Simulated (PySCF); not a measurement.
**Excitation energy of Rn by level of theory**

Rn [Rn] (1S) → Rn [Xe] 4f14 5d10 6s1 6p6 7p1 (3P), as a difference of total energies. Computed with PySCF 2.14 in aug-cc-pwCVTZ-DK3 with one added diffuse shell each of s, d, f type (12s10p9d6f1g, 138 functions), with scalar relativity by spin-free X2C-1e. Correlated levels: valence: [Xe] 4f14 5d10 frozen; valence and next inner shell: [Kr] 4d10 4f14 frozen. The calculations carry no spin-orbit coupling.

| method | excitation energy (eV) |
| --- | --- |
| UHF | 26.270 |
| LDA | 24.345 |
| PBE | 23.976 |
| PBE0 | 24.779 |
| r2SCAN | 24.619 |
| MP2 (valence) | 25.086 |
| SCS-MP2 (valence) | 24.860 |
| MP2 (valence and next inner shell) | 24.510 |
| SCS-MP2 (valence and next inner shell) | 24.316 |

**Question.** How much does correlation contribute at MP2 (valence and next inner shell)?

**Answer.** 24.510 − (26.270) = -1.760 eV, measured against UHF.

A first-order spin-orbit estimate (lowest level to lowest level, LS coupling) adds -0.143 eV.

The upper state lies above the first ionisation limit, where it may autoionise and the basis confines it. A Rydberg-like electron needs more diffuse functions than a valence basis has.

The promoted electron is Rydberg-like, and one or two diffuse shells describe it only roughly, which tends to raise the upper state.
